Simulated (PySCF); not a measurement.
Spectrum to structure. Level of theory: PySCF, TDDFT PBE0/def2-SVPD, vertical, gas phase, core orbitals frozen in the response. Geometries: GFN2-xTB, one conformer each.

| state | ν̃ (cm⁻¹) | f | main configurations (H = HOMO, L = LUMO) |
| --- | --- | --- | --- |
| S1 | 46950 | 0.081 | H→L+1 (57%), H→L (36%) |
| S2 | 47150 | 0.131 | H→L (55%), H→L+1 (38%) |
| S3 | 49570 | 0.012 | H-1→L (96%) |
| S4 | 50600 | 0.0005 | H-2→L (50%), H-1→L+1 (46%) |
| S5 | 51330 | 0.0002 | H-1→L+1 (43%), H-2→L (37%), H→L+2 (14%) |
| S6 | 51630 | 0.0025 | H→L+2 (84%) |

**Question.** Which structure fits?
A. `C#CCP(P)C#C`
B. `CC/C=C\C(Cl)(Cl)Cl`
C. `F[C@H](C(=O)Cl)CC`

**Answer.** B. Its S1, at 5.82 eV, is the highest among the candidates; the nearest of the others has S1 at 4.97 eV. S1 is HOMO→LUMO+1 (57%), HOMO→LUMO (36%). Löwdin shares by element: HOMO carbon 61% or more, chlorine 22% or more (atoms not listed hold the other 18%); LUMO carbon 58% or more, chlorine 13% or more (atoms not listed hold the other 29%). At the same level the other candidates give, for their lowest levels:
- `C#CCP(P)C#C`: 4.85 eV (f 0.048); 5.34 eV (f 0.067); 5.75 eV (f 0.023); 5.97 eV (f 0.014); 6.13 eV (f 0.029); T1 4.10 eV; HOMO -6.68, LUMO -0.60 eV
- `CC[C@H](F)C(=O)Cl`: 4.97 eV (f 0.002); 6.25 eV (f 0.002); 6.80 eV (f 0.020); 7.20 eV (f 0.035); 7.78 eV (f 0.064); T1 4.41 eV; HOMO -8.71, LUMO -1.56 eV

The values belong to the conformer `[CH3:1][CH2:2]/[CH:3]=[CH:4]\[C:5]([Cl:6])([Cl:7])[Cl:8]`: C1–C2–C3–C4 122°, C3–C4–C5–Cl6 -60°.
Triplets come from the Tamm–Dancoff approximation.

Time and hardware: 3 timed runs behind this (TDDFT PBE0/def2-SVPD; inputs of 13 to 15 atoms) took 29 to 71 s of wall time each, on one thread of Arm Neoverse V1 (where recorded). Some hosts were shared, so the times are rough.
